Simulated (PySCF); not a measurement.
C5H6F2.
Geometry (PBE0-D3(BJ)/def2-SVP, Å), atoms numbered from 1 in this order:
```
atom  x, y, z in Å
F1     2.0325    1.1702   -0.8633
C2     1.5243    0.2213   -0.0087
C3     0.1528   -0.1658   -0.4273
C4    -1.0903   -0.3411    0.3843
C5    -1.0597    0.6672   -0.7162
C6    -0.4590   -0.1739   -1.7667
F7    -1.1148   -1.2737   -2.2407
H8     1.5008    0.6359    1.0145
H9     2.2048   -0.6473   -0.0151
H10   -1.0620    0.0519    1.4076
H11   -1.6800   -1.2565    0.2642
H12   -1.1975    1.7475   -0.6715
H13    0.0939    0.3276   -2.5686
```

Jobs on this species (13 atoms, 54 electrons) with PySCF (density fitting). Hardware of each: an Arm Neoverse V2 with one thread, no GPU, on a shared host. Times come from a shared host and carry two figures at best. Peak memory is the resident size of the whole Python process, interpreter and libraries included.

```tsv
level and settings	work	basis functions	SCF cycles	wall time	peak memory
PBE0/6-311+G(2d,p)	shieldings, ring-centre shieldings, charges and field gradients	225	?	?	?
PBE0/def2-TZVP	shieldings, ring-centre shieldings, charges and field gradients	253	12	30 s	1.1 GiB
PBE0/IGLO-III	shieldings, ring-centre shieldings, charges and field gradients	305	12	39 s	1.1 GiB
PBE0/def2-SVP	shieldings, ring-centre shieldings, charges and field gradients	128	12	10 s	0.69 GiB
B3LYP/pcSseg-1	shieldings, ring-centre shieldings	149	12	11 s	0.79 GiB
BLYP/pcSseg-1	shieldings, ring-centre shieldings	149	14	17 s	0.78 GiB
PBE0/6-31G	shieldings, ring-centre shieldings, charges and field gradients	75	13	6.0 s	0.50 GiB
WP04/pcSseg-1	shieldings, ring-centre shieldings	149	14	12 s	0.80 GiB
PBE0/STO-3G	shieldings, ring-centre shieldings, charges and field gradients	41	12	3.1 s	0.40 GiB
```

Fill in the missing figures.

- PBE0/6-311+G(2d,p); shieldings, ring-centre shieldings, charges and field gradients: 25 s, 0.92 GiB, 12 SCF cycles

What do all jobs in the table cost together?

About 2.6 min; the longest takes about 25 % of that, and about 13 times as long as the shortest.
